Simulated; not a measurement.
Species: CaO, charge 0, singlet. CaO (SMILES [O]=[Ca]).
B3LYP-D3(BJ)/def2-TZVP minimum from the program:
```
Ca
O 1 1.8239
```

Quantity: atomisation energy (electronic, to ground-state atoms), in kcal/mol. UHF or UKS for unpaired electrons; spin-orbit terms are left out. Cores are frozen in correlated methods (noble-gas shells, and filled d and f shells in the p block). For Ca this leaves out the correlation of the 3s and 3p shells, which can shift the Ca–O bond energy by several kcal/mol, so small differences between the functionals and the coupled-cluster value don't measure the functionals' errors. No relativity. CBS(X,Y): correlation extrapolated as X^-3, Hartree-Fock from the larger set. A bracket is a step between two methods taken in the basis named. Double hybrids freeze cores in their MP2 part. For partners of very few electrons the exact lower level stands in for a higher one. The T1 diagnostic of CaO ([O]=[Ca], singlet) reaches 0.056 in the sets run. The restricted determinant of Ca ([Ca], singlet) is unstable towards broken spin symmetry in at least one set run.

CCSD(T)/CBS(def2-TZVPP,def2-QZVPP) + [CCSDT(Q) - CCSD(T)]/def2-QZVPP + [CCSDTQ - CCSDT(Q)]/def2-TZVPP gives 90.6 kcal/mol.

### Question
How far off this value is PBE/def2-TZVPD, in which direction, and how far these levels: B3LYP/def2-TZVPD, PBE0/def2-TZVPD, wB97M-V/def2-TZVPD, B2PLYP/def2-TZVPD, CCSD(T)/CBS(def2-TZVPP,def2-QZVPP)?

### Answer
PBE gives 117.7 kcal/mol, 27.1 kcal/mol above it. Differences of the others: B3LYP/def2-TZVPD 7.8; PBE0/def2-TZVPD 5.9; wB97M-V/def2-TZVPD 1.9; B2PLYP/def2-TZVPD 6.3; CCSD(T)/CBS(def2-TZVPP,def2-QZVPP) 0.1 kcal/mol.
